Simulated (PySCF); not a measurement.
Intended: CH$_{4}$BrFOSi (SMILES CO[SiH](F)Br), singlet, geometry from GFN2-xTB, CASSCF(4,6)/STO-3G in PySCF.

The PySCF input:
```python
from pyscf import gto, scf, mcscf
import numpy

mol = gto.M(
    atom='''
Si   -0.409578    0.417511    0.544539
F    -0.509428    1.920053   -0.001178
Br    1.433993   -0.446104   -0.206224
O    -1.516167   -0.505520   -0.144537
C    -2.912535   -0.445848   -0.134632
H    -0.433050    0.525811    1.981558
H    -3.260425    0.546643   -0.425968
H    -3.294306   -0.680916    0.860707
H    -3.278489   -1.184265   -0.847304
''',
    basis='sto-3g',
    charge=0,
    spin=0,
    verbose=4,
)

mf = scf.RHF(mol)
mf.kernel()
mc = mcscf.CASSCF(mf, 47, 4)
mc.fix_spin_(ss=0.0)
mc.kernel()
occ = numpy.linalg.eigvalsh(mc.fcisolver.make_rdm1(mc.ci, mc.ncas, mc.nelecas))[::-1]
ss = mc.fcisolver.spin_square(mc.ci, mc.ncas, mc.nelecas)[0]
print('natural occupations', occ.round(4), ' <S^2>', round(ss, 4))
```

Output, abridged:

```

******** <class 'pyscf.scf.hf.RHF'> ********
method = RHF
initial guess = minao
damping factor = 0
level_shift factor = 0
DIIS = <class 'pyscf.scf.diis.CDIIS'>
diis_start_cycle = 1
diis_space = 8
diis_damp = 0
SCF conv_tol = 1e-09
SCF conv_tol_grad = None
SCF max_cycles = 50
direct_scf = True
direct_scf_tol = 1e-13
Set gradient conv threshold to 3.16228e-05
Initial guess from minao.
init E= -3038.64244628812
  HOMO = -0.445999561007924  LUMO = 0.0367619312178713  gap/eV = 13.13661
cycle= 1 E= -3041.82344663854  delta_E= -3.18  |g|= 0.56  |ddm|= 3.52
  HOMO = -0.26760205068719  LUMO = 0.326015789901118  gap/eV = 16.15316
cycle= 2 E= -3041.9599283304  delta_E= -0.136  |g|= 0.137  |ddm|= 1.14
  HOMO = -0.302437547192948  LUMO = 0.356370440873129  gap/eV = 17.92708
cycle= 3 E= -3041.96703367099  delta_E= -0.00711  |g|= 0.0351  |ddm|= 0.227
  HOMO = -0.317226327806914  LUMO = 0.356916910096  gap/eV = 18.34437
cycle= 4 E= -3041.96783642136  delta_E= -0.000803  |g|= 0.0079  |ddm|= 0.089
  HOMO = -0.318261451232317  LUMO = 0.35432388757308  gap/eV = 18.30198
cycle= 5 E= -3041.9678791543  delta_E= -4.27e-05  |g|= 0.0018  |ddm|= 0.0219
  HOMO = -0.317886080870472  LUMO = 0.354347208891198  gap/eV = 18.29240
cycle= 6 E= -3041.96788147204  delta_E= -2.32e-06  |g|= 0.000303  |ddm|= 0.00523
  HOMO = -0.317949436278073  LUMO = 0.354379056669843  gap/eV = 18.29499
cycle= 7 E= -3041.96788154456  delta_E= -7.25e-08  |g|= 5.9e-05  |ddm|= 0.000968
  HOMO = -0.317946930089985  LUMO = 0.354369075682054  gap/eV = 18.29465
cycle= 8 E= -3041.96788154751  delta_E= -2.95e-09  |g|= 1.15e-05  |ddm|= 0.000203
  HOMO = -0.317946962957693  LUMO = 0.354370946438989  gap/eV = 18.29470
cycle= 9 E= -3041.96788154761  delta_E= -1.06e-10  |g|= 2.72e-06  |ddm|= 3.98e-05
  HOMO = -0.31794697808802  LUMO = 0.354370907421744  gap/eV = 18.29470
Extra cycle  E= -3041.96788154762  delta_E= -6.82e-12  |g|= 1.25e-06  |ddm|= 6.36e-06
converged SCF energy = -3041.96788154762
Traceback (most recent call last):
  File "input.py", line 26, in <module>
  File "site-packages/pyscf/mcscf/mc1step.py", line 870, in kernel
  File "site-packages/pyscf/mcscf/casci.py", line 878, in check_sanity
AssertionError
```

**Question.** Why isn't this the intended calculation, and what should change?

**Answer.** The active space reaches past the basis. The run stops with an error: `AssertionError`. Mend: 6 orbitals.
```diff
 mf.kernel()
-mc = mcscf.CASSCF(mf, 47, 4)
+mc = mcscf.CASSCF(mf, 6, 4)
 mc.fix_spin_(ss=0.0)
```
The mended run converges to -3041.99954 Eh.
